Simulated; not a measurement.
PBE against PBE0 for germylsilane. Each level is taken at its own relaxed geometries (where no basis is named, def2-TZVP; DFT functionals carry a dispersion term only where D3 is named).

The structure compared is the lowest at PBE0 among those that both levels reach and that pass the checks made (modes over 15 cm⁻¹, clear bonding, no singlet with degenerate open orbitals and, where defined, T1 under 0.022 for singlets or 0.03 for open shells and <S²> within 0.1 of the pure value). Its geometry at PBE:

```xyz
8

Si    -1.2008     0.1183     0.0162
Ge     1.1768    -0.1159    -0.0159
H     -1.8019    -0.8471     0.9880
H     -1.5779     1.5074     0.4236
H     -1.7652    -0.1536    -1.3422
H      1.5814    -1.5499    -0.4358
H      1.8127     0.8776    -1.0183
H      1.7747     0.1631     1.3845
```
Charge 0, spin multiplicity 1.

```tsv
quantity	PBE	r2SCAN	B3LYP (VWN5)	PBE0
mean Ge–H bond of the singlet (Å)	1.548	1.535	1.541	___
mean Si–Ge bond of the singlet (Å)	2.389	2.373	2.394	___
mean Si–H bond of the singlet (Å)	1.496	1.486	1.483	___
highest mode of the singlet (cm⁻¹)	2172	2227	2227	___
harmonic zero-point energy of the singlet (kcal/mol)	28.83	29.74	29.72	___
```

Q: Estimate the withheld PBE0 values from the levels shown.

A: 
- mean Ge–H bond of the singlet (Å), PBE0: 1.538
- mean Si–Ge bond of the singlet (Å), PBE0: 2.379
- mean Si–H bond of the singlet (Å), PBE0: 1.487
- highest mode of the singlet (cm⁻¹), PBE0: 2232
- harmonic zero-point energy of the singlet (kcal/mol), PBE0: 29.78

PBE − PBE0: mean Ge–H bond of the singlet (Å) +0.010; mean Si–Ge bond of the singlet (Å) +0.010; mean Si–H bond of the singlet (Å) +0.009; highest mode of the singlet (cm⁻¹) -60; harmonic zero-point energy of the singlet (kcal/mol) -0.96.

Singlets are unrestricted at PBE, r2SCAN, B3LYP (VWN5), PBE0. Only some starts were tried; other isomers or loose complexes may lie lower. Multiplicity 3 is left out (loose pieces at PBE0). Multiplicity 5 is left out (unconverged or unlike at the two levels, or too high above the lowest end found). Modes are matched by rank, not by symmetry. 

PBE0 is itself an approximate functional, so these are differences between two approximations. Differences are taken before rounding.
Bonds are judged by distance (1.2 times the sum of covalent radii, 1.32 for bridging hydrogen, 1.5 where pieces are held stiffly; atoms across a flat four-ring of two O, N, S or halogen bridges, and doubly bridged s-block atoms, are not joined).
